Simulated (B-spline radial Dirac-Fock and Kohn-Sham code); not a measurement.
# What relativity does to the binding energies of Lr⁹⁵⁺

System: Lr⁹⁵⁺, configuration [He] 2s2 2p4.

Both columns are ΔSCF binding energies of the configuration average from an atomic code on a B-spline grid: non-relativistic Hartree-Fock with a point nucleus, and Dirac-Fock with a finite nucleus and the Coulomb interaction alone, averaged over the two j levels with weights 2j+1.

| shell | Hartree-Fock (eV) | Dirac-Fock (eV) | shift (eV) | shift (%) |
| --- | --- | --- | --- | --- |
| 1s | 138943.8 | 166357.0 | +27413.22 | +19.73 |
| 2s | 32954.0 | 41301.4 | +8347.36 | +25.33 |
| 2p | 32550.2 | 35877.7 | +3327.46 | +10.22 |

Relativity binds 1s, 2s, 2p more strongly, among those listed most of all 2s in relative terms.

Values without a named source are computed, but for edge energies of neutral atoms, which are taken from tables.
